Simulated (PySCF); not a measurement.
Ionisation energy along the 6-electron series

Calculated with PySCF 2.14 and a two-component X2C-1e Hamiltonian (Gaussian nucleus, no Breit or QED terms), each ion in its own even-tempered basis scaled to its charge; GMP2 freezes nothing and drops the highest virtual spinors. Values in eV. NIST values: (m) measured, (s) semi-empirical, (t) theoretical.

| ion | configuration | GHF (spin-free) | GMP2 (spin-free) | GHF (screened spin-orbit) | GMP2 (screened spin-orbit) | NIST |
| --- | --- | --- | --- | --- | --- | --- |
| Fr⁸¹⁺ | [He] 2s2 2p2 | 24911.6 | 24912.1 | 27115.9 | 27118.0 | 27060 ± 160 (t) |
| Ra⁸²⁺ | [He] 2s2 2p2 | 25548.7 | 25549.2 | 27884.3 | 27886.5 | 27830 ± 170 (t) |
| Ac⁸³⁺ | [He] 2s2 2p2 | 26195.2 | 26195.7 | 28669.1 | 28671.2 | 28610 ± 190 (t) |

Between Z = 87 and Z = 89 the GMP2 (screened spin-orbit) value grows as Z to the power 2.45.
